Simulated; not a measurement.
The numbers below are computed, except where a source is named.
S+, configuration [Ne] 3s2 3p3. Code: a radial shooting solver on a logarithmic mesh with Libxc functionals. Model: scalar-relativistic Kohn-Sham, TASK exchange with Perdew-Wang LDA correlation, spin-polarised, spherical densities, finite nucleus; open shells are filled with parallel spins first; meta-GGA in the generalised Kohn-Sham scheme; Fermi nuclear charge, rms radius 3.2611 fm.

Normalised radial functions P(r) = r R(r), r in bohr:

| r | 2s down | 2p up | 3s up |
|---|---|---|---|
| 0.005701 | 0.1831 | 0.0042 | 0.0580 |
| 0.008237 | 0.2531 | 0.0086 | 0.0802 |
| 0.01181 | 0.3410 | 0.0170 | 0.1081 |
| 0.01692 | 0.4472 | 0.0333 | 0.1417 |
| 0.02445 | 0.5658 | 0.0652 | 0.1790 |
| 0.03505 | 0.6682 | 0.1229 | 0.2110 |
| 0.05023 | 0.7121 | 0.2241 | 0.2237 |
| 0.072 | 0.6278 | 0.3904 | 0.1944 |
| 0.104 | 0.3298 | 0.6431 | 0.0953 |
| 0.1491 | -0.1981 | 0.9582 | -0.0771 |
| 0.2137 | -0.8631 | 1.2740 | -0.2841 |
| 0.3088 | -1.3989 | 1.4506 | -0.4121 |
| 0.4426 | -1.4732 | 1.3366 | -0.3070 |
| 0.6344 | -1.0587 | 0.9394 | 0.0690 |
| 0.9093 | -0.4840 | 0.4627 | 0.5588 |
| 1.314 | -0.1231 | 0.1452 | 0.8556 |
| 1.883 | -0.0161 | 0.0247 | 0.7257 |
| 2.699 | -0.0012 | 0.0018 | 0.3664 |
| 3.9 | 0.0000 | 0.0000 | 0.0960 |
| 5.589 | 0.0000 | 0.0000 | 0.0104 |

2s down: eigenvalue -229.16 eV, 1 radial node at r = 0.132 bohr, <r> = 0.478 bohr, 90 % of the charge inside 0.747 bohr. 2p up: eigenvalue -172.75 eV, 0 radial nodes, <r> = 0.441 bohr, 90 % of the charge inside 0.734 bohr. 3s up: eigenvalue -30.555 eV, 2 radial nodes at r = 0.129, 0.601 bohr, <r> = 1.65 bohr, 90 % of the charge inside 2.47 bohr.

Empty levels of this run are not shown, since the potential may be unsettled where no density lies.

Run time: the run behind this needed 0.31 s on one thread (processor not recorded).
